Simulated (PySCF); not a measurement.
PySCF input for phosphorus nitride (NP), SMILES N#P, ωB97X/def2-TZVPD. Coordinates come from a r2SCAN-D4/def2-TZVPD optimisation.

```python
import numpy as np
from pyscf import gto, scf, dft, lo
from pyscf.data import radii
from pyscf.prop.polarizability import rks as pol

mol = gto.M(
    atom='''
    N     0.00000000    0.00000000   -1.01360293
    P     0.00000000    0.00000000    0.47301470
    ''',
    basis='def2-TZVPD',
    charge=0,
    spin=0,
    symmetry=True,
    symmetry_subgroup='C2v',
    max_memory=1600,
    verbose=4,
)
mf = dft.RKS(mol, xc='wb97x').density_fit(auxbasis='def2-universal-jkfit')
mf.grids.level = 3
mf.conv_tol = 1e-10
mf.max_cycle = 100
mf.kernel()
mf.analyze()

# [left out here: the lines that compute and print the populations, bond orders and multipoles]
```

It prints:

```
PySCF version 2.14.0

[INPUT] verbose = 4
[INPUT] num. atoms = 2
[INPUT] num. electrons = 22
[INPUT] charge = 0
[INPUT] spin (= nelec alpha-beta = 2S) = 0
[INPUT] symmetry True subgroup C2v
[INPUT] Mole.unit = angstrom
[INPUT] Symbol           X                Y                Z      unit          X                Y                Z       unit  Magmom
[INPUT]  1 N      0.000000000000   0.000000000000  -1.013602930000 AA    0.000000000000   0.000000000000  -1.915431936757 Bohr   0.0
[INPUT]  2 P      0.000000000000   0.000000000000   0.473014700000 AA    0.000000000000   0.000000000000   0.893868235893 Bohr   0.0

nuclear repulsion = 37.3758564578573
point group symmetry = Coov, use subgroup C2v
symmetry origin: [ 0.00000000e+00  0.00000000e+00 -8.58966474e-10]
symmetry axis x: [1. 0. 0.]
symmetry axis y: [0. 1. 0.]
symmetry axis z: [0. 0. 1.]
num. orbitals of irrep A1 = 36
num. orbitals of irrep A2 = 8
num. orbitals of irrep B1 = 18
num. orbitals of irrep B2 = 18
number of shells = 28
number of NR pGTOs = 121
number of NR cGTOs = 80
basis = def2-TZVPD
ecp = {}


[settings echo left out]
init E= -395.986280442052
HOMO (A1) = -0.344046518101969  LUMO (B2) = -0.0905153058214463  gap/eV = 6.89894
cycle= 1 E= -396.019053187221  delta_E= -0.0328  |g|= 0.439  |ddm|= 1.31
HOMO (A1) = -0.336798829335777  LUMO (B2) = -0.000495160644815584  gap/eV = 9.15129
cycle= 2 E= -395.920481622881  delta_E= 0.0986  |g|= 0.799  |ddm|= 0.738
HOMO (A1) = -0.434396879211985  LUMO (B2) = -0.0156351667933841  gap/eV = 11.39509
cycle= 3 E= -396.06941984376  delta_E= -0.149  |g|= 0.0277  |ddm|= 0.476
HOMO (A1) = -0.431474489465568  LUMO (B2) = -0.00671170461539017  gap/eV = 11.55838
cycle= 4 E= -396.069599596946  delta_E= -0.00018  |g|= 0.0101  |ddm|= 0.0463
HOMO (A1) = -0.433805630177599  LUMO (B2) = -0.00755289852392416  gap/eV = 11.59893
cycle= 5 E= -396.069628464984  delta_E= -2.89e-05  |g|= 0.00174  |ddm|= 0.013
HOMO (A1) = -0.433731233772075  LUMO (B1) = -0.00753078119099548  gap/eV = 11.59751
cycle= 6 E= -396.069630227131  delta_E= -1.76e-06  |g|= 0.000666  |ddm|= 0.00434
HOMO (A1) = -0.433798494296749  LUMO (B2) = -0.00753750489735872  gap/eV = 11.59915
cycle= 7 E= -396.06963047776  delta_E= -2.51e-07  |g|= 0.000142  |ddm|= 0.00159
HOMO (A1) = -0.433822856253197  LUMO (B2) = -0.00754720556716393  gap/eV = 11.59955
cycle= 8 E= -396.069630496943  delta_E= -1.92e-08  |g|= 3.33e-05  |ddm|= 0.000403
HOMO (A1) = -0.433827769192678  LUMO (B2) = -0.00754684507380521  gap/eV = 11.59969
cycle= 9 E= -396.069630497676  delta_E= -7.32e-10  |g|= 5.28e-06  |ddm|= 5.76e-05
HOMO (A1) = -0.433828502476803  LUMO (B1) = -0.00754730755465616  gap/eV = 11.59970
cycle= 10 E= -396.069630497689  delta_E= -1.3e-11  |g|= 4.06e-07  |ddm|= 1.15e-05
HOMO (A1) = -0.433828479437462  LUMO (B2) = -0.00754738743630767  gap/eV = 11.59970
Extra cycle  E= -396.069630497689  delta_E= -1.71e-13  |g|= 3.88e-07  |ddm|= 9.35e-07
converged SCF energy = -396.069630497689
**** SCF Summaries ****
Total Energy =                        -396.069630497688820
Nuclear Repulsion Energy =              37.375856457857296
One-electron Energy =                 -620.282543752431252
Two-electron Energy =                  186.837056796885150
Two-electron Coulomb Energy =          216.862749820964183
DFT Exchange-Correlation Energy =      -30.025693024079040
HOMO-LUMO gap [eV] =                    11.599699347470551
Wave-function symmetry = A1
occupancy for each irrep:     A1   A2   B1   B2
                               7    0    2    2
**** MO energy ****
MO #1 (A1 #1), energy= -77.0973333383439 occ= 2
MO #2 (A1 #2), energy= -14.4301919060544 occ= 2
MO #3 (A1 #3), energy= -6.69182810332134 occ= 2
MO #4 (B1 #1), energy= -4.8512182585681 occ= 2
MO #5 (B2 #1), energy= -4.8512182585681 occ= 2
MO #6 (A1 #4), energy= -4.84532740314689 occ= 2
MO #7 (A1 #5), energy= -0.980326683418486 occ= 2
MO #8 (A1 #6), energy= -0.608896481963608 occ= 2
MO #9 (B1 #2), energy= -0.438255019003277 occ= 2
MO #10 (B2 #2), energy= -0.438255019003273 occ= 2
MO #11 (A1 #7), energy= -0.433828479437462 occ= 2
MO #12 (B1 #3), energy= -0.00754738743630767 occ= 0
MO #13 (B2 #3), energy= -0.00754738743630767 occ= 0
MO #14 (A1 #8), energy= 0.0963435655039511 occ= 0
MO #15 (A1 #9), energy= 0.0997935720224033 occ= 0
MO #16 (A1 #10), energy= 0.179984596396201 occ= 0
MO #17 (A2 #1), energy= 0.179984798841092 occ= 0
MO #18 (A1 #11), energy= 0.206845687400378 occ= 0
MO #19 (B1 #4), energy= 0.235925675936955 occ= 0
MO #20 (B2 #4), energy= 0.235925675936956 occ= 0
MO #21 (B1 #5), energy= 0.273358627396664 occ= 0
MO #22 (B2 #5), energy= 0.273358627396659 occ= 0
MO #23 (A1 #12), energy= 0.290320809111069 occ= 0
MO #24 (A1 #13), energy= 0.367148082878938 occ= 0
MO #25 (A1 #14), energy= 0.436295480593607 occ= 0
MO #26 (A2 #2), energy= 0.436296153534055 occ= 0
MO #27 (B1 #6), energy= 0.443547812926615 occ= 0
MO #28 (B2 #6), energy= 0.443547812926615 occ= 0
MO #29 (A1 #15), energy= 0.47582247005829 occ= 0
MO #30 (A1 #16), energy= 0.507329414602481 occ= 0
MO #31 (A2 #3), energy= 0.50733016490397 occ= 0
MO #32 (B1 #7), energy= 0.617618839804392 occ= 0
MO #33 (B2 #7), energy= 0.617618839804394 occ= 0
MO #34 (A1 #17), energy= 0.655312191257099 occ= 0
MO #35 (B1 #8), energy= 0.727313544294047 occ= 0
MO #36 (B2 #8), energy= 0.727313544294042 occ= 0
MO #37 (A1 #18), energy= 0.76457368288624 occ= 0
MO #38 (A1 #19), energy= 0.838688253896049 occ= 0
MO #39 (A1 #20), energy= 0.885431027803456 occ= 0
MO #40 (B1 #9), energy= 1.29645050679715 occ= 0
MO #41 (B2 #9), energy= 1.29645050679715 occ= 0
MO #42 (A1 #21), energy= 1.31984118555206 occ= 0
MO #43 (A2 #4), energy= 1.31984430167514 occ= 0
MO #44 (A1 #22), energy= 1.41236302609144 occ= 0
MO #45 (B1 #10), energy= 1.41640421790342 occ= 0
MO #46 (B2 #10), energy= 1.41640421790342 occ= 0
MO #47 (A2 #5), energy= 1.42294741940467 occ= 0
MO #48 (A1 #23), energy= 1.42295045042108 occ= 0
MO #49 (B1 #11), energy= 1.51175933548921 occ= 0
MO #50 (B2 #11), energy= 1.5117593354892 occ= 0
MO #51 (A1 #24), energy= 1.63064318107063 occ= 0
MO #52 (A2 #6), energy= 1.63064738809902 occ= 0
MO #53 (B1 #12), energy= 1.69789673964629 occ= 0
MO #54 (B2 #12), energy= 1.69789673964628 occ= 0
MO #55 (A1 #25), energy= 1.82478323814277 occ= 0
MO #56 (A1 #26), energy= 1.94931680322819 occ= 0
MO #57 (B1 #13), energy= 1.99757855717721 occ= 0
MO #58 (B2 #13), energy= 1.99757855717719 occ= 0
MO #59 (A1 #27), energy= 2.11714663575068 occ= 0
MO #60 (A1 #28), energy= 2.40496270721151 occ= 0
MO #61 (B1 #14), energy= 2.51124010196701 occ= 0
MO #62 (B2 #14), energy= 2.51124010196702 occ= 0
MO #63 (A1 #29), energy= 3.08525975078573 occ= 0
MO #64 (B1 #15), energy= 4.00704292030777 occ= 0
MO #65 (B2 #15), energy= 4.00704292030778 occ= 0
MO #66 (A1 #30), energy= 4.14507885092026 occ= 0
MO #67 (A2 #7), energy= 4.14508006708368 occ= 0
MO #68 (B1 #16), energy= 4.37025720002984 occ= 0
MO #69 (B2 #16), energy= 4.37025720002984 occ= 0
MO #70 (A1 #31), energy= 4.72903768768443 occ= 0
MO #71 (A2 #8), energy= 4.75949200475085 occ= 0
MO #72 (A1 #32), energy= 4.75949496504417 occ= 0
MO #73 (B1 #17), energy= 4.99065502109834 occ= 0
MO #74 (B2 #17), energy= 4.99065502109834 occ= 0
MO #75 (A1 #33), energy= 5.39607736604176 occ= 0
MO #76 (B1 #18), energy= 7.34162013613725 occ= 0
MO #77 (B2 #18), energy= 7.34162013613724 occ= 0
MO #78 (A1 #34), energy= 7.97623028459295 occ= 0
MO #79 (A1 #35), energy= 15.1203301625059 occ= 0
MO #80 (A1 #36), energy= 31.776487429016 occ= 0
 ** Mulliken pop on meta-lowdin orthogonal AOs  **
 ** Mulliken pop  **
pop of  0 N 1s            1.99994
pop of  0 N 2s            1.68579
pop of  0 N 3s            0.01545
pop of  0 N 4s            0.00392
pop of  0 N 5s            0.00041
pop of  0 N 6s            0.00005
pop of  0 N 2px           1.08364
pop of  0 N 2py           1.08364
pop of  0 N 2pz           1.54296
pop of  0 N 3px           0.00088
pop of  0 N 3py           0.00088
pop of  0 N 3pz           0.00189
pop of  0 N 4px           0.00004
pop of  0 N 4py           0.00004
pop of  0 N 4pz           0.00111
pop of  0 N 3dxy          0.00000
pop of  0 N 3dyz          0.00651
pop of  0 N 3dz^2         0.01390
pop of  0 N 3dxz          0.00651
pop of  0 N 3dx2-y2       0.00000
pop of  0 N 4dxy          0.00000
pop of  0 N 4dyz          0.00027
pop of  0 N 4dz^2         0.00157
pop of  0 N 4dxz          0.00027
pop of  0 N 4dx2-y2       0.00000
pop of  0 N 5dxy          0.00000
pop of  0 N 5dyz          0.00069
pop of  0 N 5dz^2         0.00009
pop of  0 N 5dxz          0.00069
pop of  0 N 5dx2-y2       0.00000
pop of  0 N 4f-3          0.00000
pop of  0 N 4f-2          0.00000
pop of  0 N 4f-1          0.00042
pop of  0 N 4f+0          0.00102
pop of  0 N 4f+1          0.00042
pop of  0 N 4f+2          0.00000
pop of  0 N 4f+3          0.00000
pop of  1 P 1s            1.99996
pop of  1 P 2s            1.99653
pop of  1 P 3s            1.74538
pop of  1 P 4s            0.01717
pop of  1 P 5s            0.00054
pop of  1 P 6s            0.00019
pop of  1 P 2px           1.99978
pop of  1 P 2py           1.99978
pop of  1 P 2pz           1.99986
pop of  1 P 3px           0.88931
pop of  1 P 3py           0.88931
pop of  1 P 3pz           0.94779
pop of  1 P 4px           0.00183
pop of  1 P 4py           0.00183
pop of  1 P 4pz           0.01337
pop of  1 P 5px           0.00017
pop of  1 P 5py           0.00017
pop of  1 P 5pz           0.00275
pop of  1 P 6px           0.00000
pop of  1 P 6py           0.00000
pop of  1 P 6pz           0.00021
pop of  1 P 3dxy          0.00000
pop of  1 P 3dyz          0.01583
pop of  1 P 3dz^2         0.00589
pop of  1 P 3dxz          0.01583
pop of  1 P 3dx2-y2       0.00000
pop of  1 P 4dxy          0.00000
pop of  1 P 4dyz          0.00019
pop of  1 P 4dz^2         0.00123
pop of  1 P 4dxz          0.00019
pop of  1 P 4dx2-y2       0.00000
pop of  1 P 5dxy          0.00000
pop of  1 P 5dyz          0.00018
pop of  1 P 5dz^2         0.00065
pop of  1 P 5dxz          0.00018
pop of  1 P 5dx2-y2       0.00000
pop of  1 P 4f-3          0.00000
pop of  1 P 4f-2          0.00000
pop of  1 P 4f-1          0.00026
pop of  1 P 4f+0          0.00037
pop of  1 P 4f+1          0.00026
pop of  1 P 4f+2          0.00000
pop of  1 P 4f+3          0.00000
 [note: PySCF takes these on meta-Lowdin orbitals]
 ** Mulliken atomic charges  **
charge of    0N =     -0.45304
charge of    1P =      0.45304
Dipole moment(X, Y, Z, Debye):  0.00000,  0.00000,  2.99421
Mulliken charges [-0.2476  0.2476] spin [0. 0.]
lowdin charges [-0.5611  0.5611] spin [0. 0.]
meta_lowdin charges [-0.453  0.453] spin [0. 0.]
IAO charges [-0.5354  0.5354] spin [0. 0.]
bond order N1-P2: Mayer 2.845, Wiberg (Lowdin) 3.865
dipole / D [0.     0.     2.9942] traceless quadrupole (Buckingham) / D A [[ 1.2133  0.      0.    ]
 [ 0.      1.2133  0.    ]
 [ 0.      0.     -2.4266]]
ESP charges [-0.4214  0.4214]
Isotropic polarizability 28.0084264608
Polarizability anisotropy 12.2091807256
```

The calculation finished and met its thresholds.

Cost: around 3 core-seconds (rough).
